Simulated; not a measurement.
Results at the PBE0-D4/def2-TZVP geometry: HOMO energy (ωB97M-V/def2-TZVPP) -9.40 eV; size of the dipole moment (B3LYP/def2-TZVPP) 0.82 D; LUMO energy (B3LYP/def2-TZVPP) -1.88 eV.

Each molecule was computed in one conformer, which needn't be the lowest.

Task: Which molecule gave them?
A. `BN[SiH2]C`
B. `CB1O[SiH]1[GeH3]`
C. `CB[SiH2]N`
D. `C[SiH2]BN`

Result: C. The others give `C[SiH2]BN`: -9.72, 1.98, -0.66; `BN[SiH2]C`: -10.58, 1.87, -0.31; `CB1O[SiH]1[GeH3]`: -8.77, 1.23, -1.10.

B3LYP here is the variant with VWN-RPA as its local correlation; programs differ in this.

Wall-clock times of runs on species here: PBE0-D4/def2-TZVP vibrational analysis (3 runs), 3.1 to 3.8 min each. They ran on 2 threads of Arm Neoverse V2 (where recorded). Some shared hosts; development build.
